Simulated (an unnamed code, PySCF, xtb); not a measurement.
Breaking the Ga1–H2 bond in GaH5O (SMILES O.[GaH3]) (multiplicity 1 held, fragments rigid). Energies count from the point at 1.574 Å.
Geometry at that point (charge 0, multiplicity 1):
```xyz
7

Ga    -0.450     0.232    -0.071
H     -0.654     0.709     1.415
H      0.141     1.263    -1.116
H     -1.224    -1.025    -0.619
O      1.467    -0.835     0.301
H      2.141    -0.233     0.640
H      1.818    -1.216    -0.513
```

Restricted levels (R-, RO-) in cc, def2 and unpolarised 6-31G sets keep to the state of the molecule at rest. Unrestricted levels (U-) break spin symmetry where that is lower. Curves can end on different states.

Rows in LANL2DZ carry no dispersion term and start afresh at each structure. LANL2DZ brings its own core potentials from Na on.

The values were computed with the unnamed code (Gaussian orbitals); PySCF for LANL2DZ rows; xtb for the GFN methods. Values without a source in brackets are computed. The GFN methods have no spin term and hold the electronic entropy of 300 K.

One of these levels gives 118.94 kcal/mol for the energy at R = 5.038 Å. Which one is it?
A. GFN2-xTB
B. U-r2SCAN/cc-pVTZ
C. R-B3LYP/LANL2DZ
D. R-wB97X-V/cc-pVTZ

C, R-B3LYP/LANL2DZ. The others give 97.02 (GFN2-xTB), 84.15 (U-r2SCAN/cc-pVTZ), 138.68 (R-wB97X-V/cc-pVTZ)

Doubts at one or more of the structures used: a spin-contaminated determinant (U-r2SCAN/cc-pVTZ); a restricted determinant that unrestricted orbitals would lower (R-wB97X-V/cc-pVTZ).

The unnamed code is an electronic-structure program.
